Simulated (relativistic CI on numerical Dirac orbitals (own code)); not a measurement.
## Magnetism of No³⁺, 5f13, in a crystal field

Calculated by Dirac-Coulomb-Breit CI, separate exchange-only KLI orbitals for each configuration, model QED (radiative potential, 1s self-energy scaled to tabulated hydrogen-like ionisation energies), valence Slater integrals scaled by 0.7, one configuration in a parametric crystal field (own radial code).

Field parameters in Wybourne normalisation; cubic f-shell fields have B⁴₄ = √(5/14) B⁴₀ and B⁶₄ = −√(7/2) B⁶₀. The field is a parameter set, without covalency.

S is read from ⟨S²⟩ = S(S + 1).

Powder χT (cm³ K mol⁻¹) by Van Vleck's formula, with temperature-independent terms:

| Field | 2 K | 5 K | 10 K | 20 K | 50 K | 100 K | 200 K | 300 K |
| --- | --- | --- | --- | --- | --- | --- | --- | --- |
| C2v, B20 = 1210, B22 = 260, B40 = -1060, B42 = 1030, B44 = 1680, B60 = 1010, B62 = -570, B64 = -420, B66 = 860 cm⁻¹ | 1.73 | 1.73 | 1.74 | 1.76 | 1.81 | 1.89 | 2.06 | 2.2 |
| D4h, B20 = -2880, B40 = -1140, B44 = 3310, B60 = -1290, B64 = -1730 cm⁻¹ | 1.62 | 1.63 | 1.64 | 1.66 | 1.71 | 1.81 | 1.98 | 2.09 |
| D4h, B20 = 4400, B40 = -2770, B44 = -280, B60 = -360, B64 = 1640 cm⁻¹ | 0.467 | 0.544 | 0.673 | 0.93 | 1.52 | 1.92 | 2.21 | 2.32 |
| Oh, B40 = 1820, B60 = 770 cm⁻¹ | 0.676 | 0.69 | 0.712 | 0.757 | 0.892 | 1.12 | 1.55 | 1.9 |
| Oh, B40 = 6720, B60 = 2110 cm⁻¹ | 0.67 | 0.675 | 0.682 | 0.697 | 0.742 | 0.817 | 0.966 | 1.12 |
| Oh, B40 = -3910, B60 = 320 cm⁻¹ | 1.14 | 1.14 | 1.15 | 1.17 | 1.22 | 1.31 | 1.49 | 1.66 |

(1) For C2v, B20 = 1210, B22 = 260, B40 = -1060, B42 = 1030, B44 = 1680, B60 = 1010, B62 = -570, B64 = -420, B66 = 860 cm⁻¹: what effective moment follows at 300 K?

Results:

(1) μ_eff = √(8χT) = 4.19 μB. The LS value g√(J(J + 1)) of the free ion's ²F°7/2 level is 4.54 μB.
